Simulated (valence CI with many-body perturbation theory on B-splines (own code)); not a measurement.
**E1 line list for Bh94+**

Method: configuration interaction combined with many-body perturbation theory (CI+MBPT): three valence electrons over a frozen Dirac-Fock core [Ne], a basis of 11 s, 11 p, 10 d, 8 f, 5 g, 2 h functions for each j, with the one-electron correlation potential Σ1 (screened to all orders), the two-electron term Σ2, the three-electron term Σ3, Breit, model QED; selected single and double excitations, second order for the rest, scaled by the run's own slope (own B-spline code, finite nucleus).

No measured spectrum was set against this ion. As an estimate, large intervals hold to a few tenths of a per cent, small ones and those within an open d or f shell to about a per cent.

Lines 51 to 100 of 571 in falling wavelength, among levels below 78079 × 10³ cm⁻¹, chosen from the strongest by gf and those to the six lowest levels. Wavelengths and rates use the calculated energies. Electric multipoles are in the length gauge, E1 and E2 with the static RPA response of the core. Weak lines are less certain than strong ones. Lines between different terms over intervals too small for the method are left out, as are lines whose strength nearly cancels. The highest levels of a list are the least certain.

Levels are named by their leading jj configuration (3d3/2^4 stands for four electrons in 3d with j = 3/2), which in mixed levels can hold well under half, so a name can repeat and another be missing. Letters in brackets count levels of one name in rising energy.

```
λ vac (nm)                          Upper                          Lower   A (s⁻¹)  S (a.u.)
     1.610         (3d3/2 3d5/2^2) J=11/2  (3p3/2 3d3/2 3d5/2) J=9/2 [b]  2.97e+12  7.35e-02
     1.608     (3s 3d3/2 3d5/2) J=3/2 [b]     (3s 3p3/2 3d3/2) J=1/2 [b]  8.36e+11  6.86e-03
     1.605     (3s 3d3/2 3d5/2) J=7/2 [c]     (3s 3p3/2 3d3/2) J=5/2 [c]  1.90e+12  3.11e-02
     1.604     (3s 3d3/2 3d5/2) J=5/2 [b]     (3s 3p3/2 3d3/2) J=5/2 [c]  7.31e+11  8.94e-03
     1.603  (3p1/2 3d3/2 3d5/2) J=5/2 [b]  (3p1/2 3p3/2 3d3/2) J=3/2 [b]  8.56e+11  1.05e-02
     1.603  (3p1/2 3d3/2 3d5/2) J=7/2 [a]      (3p1/2 3p3/2 3d3/2) J=7/2  4.16e+11  6.77e-03
     1.603             (3s 3d5/2^2) J=3/2     (3s 3p3/2 3d5/2) J=3/2 [b]  1.11e+12  9.05e-03
     1.602      (3d3/2 3d5/2^2) J=5/2 [a]  (3p3/2 3d3/2 3d5/2) J=3/2 [b]  2.20e+12  2.68e-02
     1.599      (3p3/2 3d5/2^2) J=7/2 [b]      (3p3/2^2 3d5/2) J=5/2 [b]  4.38e+12  7.07e-02
     1.599          (3p1/2 3d5/2^2) J=7/2  (3p1/2 3p3/2 3d5/2) J=5/2 [b]  2.23e+12  3.60e-02
     1.595      (3d3/2 3d5/2^2) J=5/2 [b]  (3p3/2 3d3/2 3d5/2) J=3/2 [c]  1.26e+12  1.52e-02
     1.593          (3p1/2 3d5/2^2) J=5/2  (3p1/2 3p3/2 3d5/2) J=3/2 [b]  6.75e+11  8.08e-03
     1.592  (3p3/2 3d3/2 3d5/2) J=7/2 [b]          (3p3/2^2 3d3/2) J=7/2  1.16e+12  1.85e-02
     1.589         (3s 3p1/2 3d5/2) J=3/2         (3s 3p1/2 3p3/2) J=1/2  1.65e+12  1.31e-02
     1.588      (3d3/2^2 3d5/2) J=5/2 [a]          (3p3/2 3d3/2^2) J=5/2  7.27e+11  8.62e-03
     1.587      (3d3/2 3d5/2^2) J=5/2 [a]  (3p3/2 3d3/2 3d5/2) J=5/2 [c]  5.75e+11  6.80e-03
     1.585     (3s 3p1/2 3d5/2) J=5/2 [a]         (3s 3p1/2 3p3/2) J=5/2  6.38e+10  7.53e-04
     1.585  (3p3/2 3d3/2 3d5/2) J=5/2 [a]      (3p3/2^2 3d3/2) J=3/2 [a]  6.73e+11  7.93e-03
     1.582  (3p3/2 3d3/2 3d5/2) J=5/2 [b]      (3p3/2^2 3d3/2) J=3/2 [a]  6.46e+11  7.57e-03
     1.580         (3s 3d3/2 3d5/2) J=1/2     (3s 3p3/2 3d3/2) J=1/2 [b]  1.89e+12  7.35e-03
     1.578  (3p1/2 3p3/2 3d5/2) J=3/2 [a]          (3p1/2 3p3/2^2) J=3/2  8.99e+11  6.98e-03
     1.578      (3d3/2 3d5/2^2) J=7/2 [a]  (3p3/2 3d3/2 3d5/2) J=5/2 [a]  7.18e+11  1.11e-02
     1.576  (3p3/2 3d3/2 3d5/2) J=3/2 [c]      (3p3/2^2 3d3/2) J=3/2 [b]  1.58e+12  1.22e-02
     1.575      (3p3/2 3d5/2^2) J=5/2 [b]          (3p3/2^2 3d5/2) J=3/2  1.37e+12  1.59e-02
     1.572             (3s 3d5/2^2) J=9/2     (3s 3p3/2 3d5/2) J=7/2 [a]  2.49e+12  4.78e-02
     1.570      (3p3/2 3d5/2^2) J=5/2 [a]          (3p3/2^2 3d5/2) J=7/2  9.10e+11  1.04e-02
     1.570      (3d3/2 3d5/2^2) J=7/2 [b]  (3p3/2 3d3/2 3d5/2) J=9/2 [b]  4.92e+11  7.51e-03
     1.570     (3s 3d3/2 3d5/2) J=5/2 [b]     (3s 3p3/2 3d3/2) J=3/2 [b]  1.15e+12  1.32e-02
     1.567      (3d3/2^2 3d5/2) J=5/2 [a]      (3p3/2 3d3/2^2) J=3/2 [a]  1.24e+12  1.41e-02
     1.566          (3d3/2^2 3d5/2) J=9/2          (3p3/2 3d3/2^2) J=7/2  2.13e+12  4.03e-02
     1.565      (3p3/2 3d5/2^2) J=7/2 [a]          (3p3/2^2 3d5/2) J=9/2  5.21e+11  7.90e-03
     1.565  (3p1/2 3d3/2 3d5/2) J=5/2 [a]  (3p1/2 3p3/2 3d3/2) J=3/2 [a]  1.10e+12  1.25e-02
     1.565             (3s 3d5/2^2) J=3/2         (3s 3p3/2 3d5/2) J=1/2  1.11e+12  8.38e-03
     1.564      (3p3/2 3d5/2^2) J=7/2 [a]          (3p3/2^2 3d5/2) J=7/2  6.51e+11  9.84e-03
     1.564         (3s 3p3/2 3d5/2) J=1/2             (3s 3p3/2^2) J=1/2  2.36e+12  8.92e-03
     1.564      (3p1/2 3p3/2 3d5/2) J=1/2          (3p1/2 3p3/2^2) J=1/2  1.79e+12  6.77e-03
     1.562             (3s 3d5/2^2) J=7/2     (3s 3p3/2 3d5/2) J=7/2 [b]  1.17e+12  1.77e-02
     1.561  (3p3/2 3d3/2 3d5/2) J=5/2 [d]      (3p3/2^2 3d3/2) J=3/2 [b]  2.24e+12  2.53e-02
     1.559      (3d3/2 3d5/2^2) J=7/2 [b]  (3p3/2 3d3/2 3d5/2) J=5/2 [c]  5.81e+11  8.70e-03
     1.559      (3p1/2 3d3/2 3d5/2) J=9/2      (3p1/2 3p3/2 3d3/2) J=7/2  1.90e+12  3.56e-02
     1.559          (3d3/2^2 3d5/2) J=7/2          (3p3/2 3d3/2^2) J=5/2  1.67e+12  2.50e-02
     1.558          (3d3/2^2 3d5/2) J=7/2          (3p3/2 3d3/2^2) J=7/2  5.16e+11  7.70e-03
     1.556          (3p3/2 3d5/2^2) J=9/2          (3p3/2^2 3d5/2) J=9/2  2.30e+12  4.27e-02
     1.555          (3p3/2 3d5/2^2) J=9/2          (3p3/2^2 3d5/2) J=7/2  1.38e+12  2.56e-02
     1.554     (3s 3p3/2 3d5/2) J=5/2 [a]             (3s 3p3/2^2) J=5/2  1.67e+12  1.85e-02
     1.553          (3p1/2 3d5/2^2) J=9/2     (3s 3d3/2 3d5/2) J=7/2 [a]  1.25e+12  2.31e-02
     1.553  (3p3/2 3d3/2 3d5/2) J=7/2 [c]          (3p3/2^2 3d3/2) J=5/2  3.22e+12  4.76e-02
     1.553          (3p3/2^2 3d5/2) J=3/2                (3p3/2^3) J=3/2  3.02e+12  2.23e-02
     1.553      (3d3/2^2 3d5/2) J=5/2 [b]      (3p3/2 3d3/2^2) J=3/2 [b]  2.11e+12  2.34e-02
     1.550  (3p3/2 3d3/2 3d5/2) J=5/2 [c]          (3p3/2^2 3d3/2) J=5/2  1.61e+12  1.78e-02
```

Cost: the calculation behind this took 82 s of wall time on one thread of Arm Neoverse V1. The host was shared with other jobs, which can slow a run.
